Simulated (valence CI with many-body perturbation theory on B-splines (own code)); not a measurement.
**Questions on Cf³³⁺**

Computed by valence CI with perturbative core correlation (CI+MBPT): five valence electrons over a frozen Dirac-Fock core [Kr] 4d10 4f14, a basis of 9 s, 9 p, 8 d, 6 f, 3 g, 1 h functions for each j, with the one-electron correlation potential Σ1, the two-electron term Σ2, the three-electron term Σ3, Breit, model QED; selected CI, second order for the rest, scaled by the run's own slope (own B-spline code, finite nucleus).

No measured spectrum was set against this ion. As an estimate, large intervals hold to a few tenths of a per cent, small ones and those within an open d or f shell to about a per cent. The list stops below the first excitations out of the core.

Levels are named by their leading jj configuration (3d3/2^4 stands for four electrons in 3d with j = 3/2), which in mixed levels can hold well under half, so a name can repeat and another be missing.

Rates and lifetimes use the calculated energies. Strong lines usually hold to 10 to 20 %, long lifetimes can be off by a factor of two.

Problem. What is the ground level?

Solution. (5s^2 5p1/2^2 5p3/2) J=3/2, composition 48 % 5s2 5p3 2P° + 27 % 5s2 5p3 2D° + 25 % 5s2 5p3 4S°, g = 1.351.

Problem. Among levels below 220.94 eV, which E1 lines absorb most strongly from the ground level?

Solution. to (5s 5p1/2^2 5p3/2^2) J=3/2 at 6.414 nm, f = 0.510; to (5s^2 5p1/2^2 5d5/2) J=5/2 at 8.456 nm, f = 0.500; to (5s 5p1/2^2 5p3/2^2) J=5/2 at 6.802 nm, f = 0.219.

Problem. What are the static dipole polarisabilities of the lowest levels?

Solution. (5s^2 5p1/2^2 5p3/2) J=3/2 0.0961 (tensor 0.0032) bohr³, of which the core gives 0.0188.

Problem. How well does LS coupling describe the low levels?

Solution. Among the lowest 10 levels the leading LS term, summed over configurations, holds 61 % on average. For single configurations the figures are 60 % in LS and 97 % in jj coupling. Terms mix most in the J = 5/2 level at 146.62 eV, where the leading one holds 33 %.

Problem. What is the ionisation energy?

Solution. 1115.7 eV; NIST lists 1120 ± 60 eV (theoretical).

Problem. Where does the other parity begin?

Solution. At (5s^2 5p1/2^2 5d3/2) J=3/2, 123.25 eV.

Problem. Name the longest-lived excited levels whose lifetime is computed, and their main decay.

Solution. (5s^2 5p1/2 5p3/2^2) J=5/2 at 105.81 eV lives 289 ns, mostly by E2 to (5s^2 5p1/2^2 5p3/2) J=3/2; (5s^2 5p1/2 5p3/2^2) J=1/2 at 110.57 eV lives 138 ns, mostly by M1 to (5s^2 5p1/2^2 5p3/2) J=3/2; (5s^2 5p1/2 5p3/2^2) J=3/2 at 102.14 eV lives 97.6 ns, mostly by M1 to (5s^2 5p1/2^2 5p3/2) J=3/2.

Time and hardware: the run behind this took 2.8 min on one thread of Arm Neoverse N1. The host was shared with other jobs.
